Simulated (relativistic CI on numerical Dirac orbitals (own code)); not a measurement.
**Electric-dipole transitions in Fl³⁷⁺**

Computed by Dirac-Coulomb-Breit CI, KLI orbitals optimised for each configuration, a model potential for QED, unscaled Slater integrals (own radial code, finite nucleus).

CI space (outside the closed core [Kr] 4d10): 4f¹⁴5s²5p⁶5d⁹, 4f¹⁴5s²5p⁶5d⁸5f, 4f¹⁴5s²5p⁵5d¹⁰, 4f¹⁴5s²5p⁶5d⁸6s, 4f¹⁴5s²5p⁶5d⁸5g, 4f¹⁴5s²5p⁵5d⁹5f, 4f¹⁴5s5p⁶5d¹⁰, 4f¹⁴5s²5p⁶5d⁷5f6s, 4f¹⁴5s²5p⁶5d⁸6p, 4f¹⁴5s²5p⁵5d⁹5g, 4f¹⁴5s5p⁶5d⁹5f, 4f¹⁴5s²5p⁶5d⁷6s6p, 4f¹⁴5s²5p⁶5d⁷5f5g, 4f¹⁴5s²5p⁶5d⁸6d, 4f¹⁴5s²5p⁵5d⁹6s, 4f¹⁴5s5p⁶5d⁹5g, 4f¹⁴5s²5p⁶5d⁸6f, 4f¹⁴5s²5p⁶5d⁸7s, 4f¹⁴5s²5p⁵5d⁹6p, 4f¹⁴5s²5p⁶5d⁸7p, 4f¹³5s²5p⁶5d¹⁰, 4f¹⁴5p⁶5d¹⁰5f, 4f¹⁴5p⁶5d¹⁰6p, 4f¹⁴5s²5p⁶5d⁷6s², 4f¹⁴5s²5p⁶5d⁶5f6s², 4f¹⁴5s²5p⁶5d⁶5g6s², 4f¹⁴5s²5p⁵5d⁷5f6s², 4f¹⁴5p⁶5d¹⁰6s, 4f¹⁴5p⁵5d¹⁰5f6s, 4f¹⁴5p⁶5d¹⁰5g, 4f¹⁴5p⁵5d¹⁰5f5g, 4f¹⁴5p⁶5d⁹6s², 4f¹⁴5p⁶5d⁸5f6s², 4f¹⁴5p⁵5d¹⁰6s², 4f¹⁴5p⁶5d⁸5g6s², 4f¹⁴5p⁵5d⁹5f6s². Double excitations out of closed p, d and f shells are left out; levels of such configurations are missing from the list, as are those of other unlisted configurations, and high levels can miss mixing partners.

| λ vac (Å) | Lower | Upper | A (s⁻¹) | gf | Branching (%) |
| --- | --- | --- | --- | --- | --- |
| 25.963 | 4f¹⁴5s²5p⁶5d⁹ ²D5/2 [1] | 4f¹⁴5s²5p⁵5d⁹6s ²F°7/2 [243] | 2.66e+12 | 2.15e+00 | 98.8 |
| 26.947 | 4f¹⁴5s²5p⁶5d⁹ ²D3/2 [2] | 4f¹⁴5s²5p⁵5d¹⁰ ²P°1/2 [344] | 1.44e+13 | 3.13e+00 | 99.8 |
| 34.213 | 4f¹⁴5s²5p⁶5d⁹ ²D5/2 [1] | 4f¹⁴5s²5p⁶5d⁸6p ²F°7/2 [113] | 3.17e+12 | 4.45e+00 | 99.1 |
| 34.223 | 4f¹⁴5s²5p⁶5d⁹ ²D5/2 [1] | 4f¹⁴5s²5p⁶5d⁸6p ²P°3/2 [112] | 3.11e+12 | 2.19e+00 | 99.0 |
| 34.402 | 4f¹⁴5s²5p⁶5d⁹ ²D3/2 [2] | 4f¹⁴5s²5p⁶5d⁸6p ²D°3/2 [115] | 4.77e+12 | 3.39e+00 | 99.4 |
| 34.431 | 4f¹⁴5s²5p⁶5d⁹ ²D5/2 [1] | 4f¹⁴5s²5p⁶5d⁸6p ²D°5/2 [110] | 2.52e+12 | 2.69e+00 | 98.9 |
| 42.613 | 4f¹⁴5s²5p⁶5d⁹ ²D5/2 [1] | 4f¹⁴5s²5p⁶5d⁸5f ²P°3/2 [77] | 1.15e+13 | 1.25e+01 | 99.9 |
| 42.738 | 4f¹⁴5s²5p⁶5d⁹ ²D5/2 [1] | 4f¹⁴5s²5p⁶5d⁸5f ²F°7/2 [76] | 1.13e+13 | 2.48e+01 | 100.0 |
| 42.837 | 4f¹⁴5s²5p⁶5d⁹ ²D3/2 [2] | 4f¹⁴5s²5p⁶5d⁸5f ²F°5/2 [102] | 1.18e+13 | 1.95e+01 | 100.0 |
| 42.994 | 4f¹⁴5s²5p⁶5d⁹ ²D5/2 [1] | 4f¹⁴5s²5p⁶5d⁸5f ²D°5/2 [75] | 1.04e+13 | 1.73e+01 | 99.9 |
| 43.696 | 4f¹⁴5s²5p⁶5d⁹ ²D3/2 [2] | 4f¹⁴5s²5p⁶5d⁸5f ²D°3/2 [101] | 9.34e+12 | 1.07e+01 | 100.0 |
| 46.741 | 4f¹⁴5s²5p⁶5d⁹ ²D3/2 [2] | 4f¹⁴5s²5p⁶5d⁸5f ²P°1/2 [94] | 4.47e+12 | 2.93e+00 | 100.0 |
| 48.867 | 4f¹⁴5s²5p⁶5d⁸5f ⁴D°5/2 [3] | 4f¹⁴5s²5p⁵5d⁹5f ⁴D3/2 [180] | 1.72e+12 | 2.46e+00 | 37.6 |
| 50.291 | 4f¹⁴5s²5p⁶5d⁸5f ⁴H°11/2 [9] | 4f¹⁴5s²5p⁶5d⁸5g ²G9/2 [175] | 9.25e+11 | 3.51e+00 | 29.7 |
| 50.596 | 4f¹⁴5s²5p⁶5d⁸5f ²I°13/2 [6] | 4f¹⁴5s²5p⁶5d⁸5g ²H11/2 [167] | 8.11e+11 | 3.73e+00 | 28.3 |
| 50.705 | 4f¹⁴5s²5p⁶5d⁸5f ⁴G°9/2 [7] | 4f¹⁴5s²5p⁶5d⁸5g ²H11/2 [167] | 8.28e+11 | 3.83e+00 | 29.0 |
| 50.924 | 4f¹⁴5s²5p⁶5d⁸5f ⁴H°13/2 [18] | 4f¹⁴5s²5p⁵5d⁹5f ⁴G11/2 [187] | 1.24e+12 | 5.79e+00 | 36.0 |
| 50.950 | 4f¹⁴5s²5p⁶5d⁸5f ⁴H°11/2 [9] | 4f¹⁴5s²5p⁶5d⁸5g ²H11/2 [167] | 9.22e+11 | 4.30e+00 | 32.2 |
| 51.340 | 4f¹⁴5s²5p⁶5d⁸5f ⁴I°15/2 [15] | 4f¹⁴5s²5p⁵5d⁹5f ⁴H13/2 [181] | 1.66e+12 | 9.17e+00 | 50.8 |
| 51.585 | 4f¹⁴5s²5p⁶5d⁸5f ²H°9/2 [13] | 4f¹⁴5s²5p⁶5d⁸5g ²I11/2 [169] | 1.22e+12 | 5.85e+00 | 63.5 |
| 51.637 | 4f¹⁴5s²5p⁶5d⁸5f ⁴H°11/2 [9] | 4f¹⁴5s²5p⁶5d⁸5g ²I13/2 [163] | 8.51e+11 | 4.76e+00 | 51.8 |
| 52.098 | 4f¹⁴5s²5p⁶5d⁸5f ²I°13/2 [6] | 4f¹⁴5s²5p⁶5d⁸5g ²K15/2 [157] | 1.32e+12 | 8.58e+00 | 93.3 |
| 52.384 | 4f¹⁴5s²5p⁶5d⁸5f ²F°7/2 [27] | 4f¹⁴5s²5p⁵5d⁹5f ²G9/2 [215] | 1.90e+12 | 7.81e+00 | 60.4 |
| 52.780 | 4f¹⁴5s²5p⁶5d⁹ ²D5/2 [1] | 4f¹⁴5s²5p⁶5d⁸5f ²G°7/2 [29] | 6.35e+11 | 2.12e+00 | 100.0 |
| 52.782 | 4f¹⁴5s²5p⁶5d⁹ ²D5/2 [1] | 4f¹⁴5s²5p⁶5d⁸5f ²F°5/2 [28] | 6.80e+11 | 1.70e+00 | 100.0 |
| 53.256 | 4f¹⁴5s²5p⁶5d⁸5f ²I°13/2 [6] | 4f¹⁴5s²5p⁵5d⁹5f ²H11/2 [147] | 1.22e+12 | 6.20e+00 | 86.0 |
| 53.444 | 4f¹⁴5s²5p⁶5d⁸5f ⁴H°13/2 [18] | 4f¹⁴5s²5p⁶5d⁸5g ⁴I15/2 [164] | 1.15e+12 | 7.90e+00 | 67.2 |
| 53.818 | 4f¹⁴5s²5p⁶5d⁸5f ⁴G°11/2 [23] | 4f¹⁴5s²5p⁶5d⁸5g ⁴H13/2 [174] | 1.10e+12 | 6.68e+00 | 63.5 |
| 54.072 | 4f¹⁴5s²5p⁶5d⁸5f ⁴I°15/2 [15] | 4f¹⁴5s²5p⁶5d⁸5g ⁴K17/2 [158] | 1.29e+12 | 1.02e+01 | 100.0 |
| 54.521 | 4f¹⁴5s²5p⁶5d⁸5f ⁴G°9/2 [7] | 4f¹⁴5s²5p⁵5d⁹5f ⁴F7/2 [140] | 7.92e+11 | 2.82e+00 | 66.5 |

Terms are leading LS components. Brackets give the number of a level in order of energy, since labels repeat. The list gives strong lines, with weight on those to low levels, without lines whose two gauges differ by over a factor of 2.5, among the lowest 400 of 6698 levels, so that lines to higher ones, which can be the strongest, are missing. Levels whose partners in the same complex of configurations lie outside the list can be far off, and so can their lines. Rates are taken at the computed energies, electric ones in the length gauge.

At this charge energies of transitions that change n are usually good to better than 1 %, and those within a shell (Δn = 0) to a few per cent.

LS names give the leading component of a level, which can be under half, so a name can repeat, a term be missing and a line seem to break the LS rules.

The calculation behind this took 20 s of wall time on one thread of Intel Xeon Platinum 8259CL (Skylake/Cascade Lake). The host was shared with other jobs.
